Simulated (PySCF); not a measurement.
# How methods differ on the ionisation energy of Po

Po [Xe] 4f14 5d10 6s2 6p4 (3P) → Po⁺ [Xe] 4f14 5d10 6s2 6p3 (4S), as a difference of total energies. Calculation: PySCF 2.14, in ANO-RCC-VTZP; scalar relativity by spin-free X2C-1e. Correlated levels: valence and next inner shell: [Kr] 4d10 4f14 frozen. The calculations carry no spin-orbit coupling.

| method | ionisation energy (eV) | difference from reference (eV) |
| --- | --- | --- |
| UHF | 7.296 | -1.122 |
| MP2 (valence and next inner shell) | 8.136 | -0.282 |
| SCS-MP2 (valence and next inner shell) | 8.136 | -0.282 |
| CCSD (valence and next inner shell) | 8.181 | -0.237 |
| CCSD(T) (valence and next inner shell) | 8.231 | -0.187 |

Reference: 8.418 eV (measured; NIST Atomic Spectra Database, ionization energies).

Spin-orbit coupling is strong in these open shells (close to jj coupling). The scalar numbers leave it out and a first-order estimate fails, so it can dominate the gap to the real levels.

Errors of the correlated levels include the incompleteness of this basis and the frozen core.
